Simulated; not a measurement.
## Redistribution: Sn(CH3)3Cl + C2H3ClSn → Sn(CH3)2Cl2 + C3H6Sn

Species: Sn(CH3)3Cl (trimethyltin chloride), singlet; C2H3ClSn `C#[C][SnH2][Cl]`, singlet; Sn(CH3)2Cl2 (dimethyltin dichloride), singlet; C3H6Sn `C#[C][SnH2][CH3]`, singlet. The partners trade CH3 for Cl; both sit on Sn, so the bond types are kept.

Shapes, held fixed at every level: PBE0-D4/def2-TZVP. Programs: an electronic-structure code. Electronic energies: no zero-point or thermal term.

(1) Estimate ΔE of this reaction.

## Answers

(1) The highest level, CCSD(T)/def2-TZVPP, gives ΔE = -11.4 kJ/mol; the levels span -13.3 to -9.4. The column of differences is taken from that level and isn't an error. No measured value is set beside it here. For atoms past krypton def2 sets carry core potentials with scalar relativity. Outer-core shells of Sn are correlated in most correlated rows, in sets that cover them unevenly.

```tsv
level	kind	ΔE (kJ/mol)	less CCSD(T)/def2-TZVPP
HF/def2-TZVPP	Hartree–Fock	-9.4	+2.0
PBE-D4/def2-TZVPP	GGA	-13.3	-1.9
r2SCAN-D4/def2-TZVPP	meta-GGA	-13.1	-1.7
wB97M-V/def2-TZVPP	range-separated hybrid	-11.2	+0.2
wB97X-V/def2-TZVPP	range-separated hybrid	-11.0	+0.4
MP2/def2-SVP	perturbation theory	-10.9	+0.5
CCSD/def2-TZVPP	coupled cluster or CI	-10.7	+0.7
CCSD(T)/def2-TZVPP	coupled cluster or CI	-11.4	0.0
```

Timing: 27 timed runs behind this (inputs of 7 to 14 atoms) needed 0.8 s to 2.7 min of wall time each (median 10 s), on 2 to 4 threads of AMD EPYC 7R13 or AMD EPYC 9R45 (where recorded), plus one NVIDIA H100 GPU for 15 of the runs. Some hosts and some GPUs were shared with other jobs. The program was a development build.
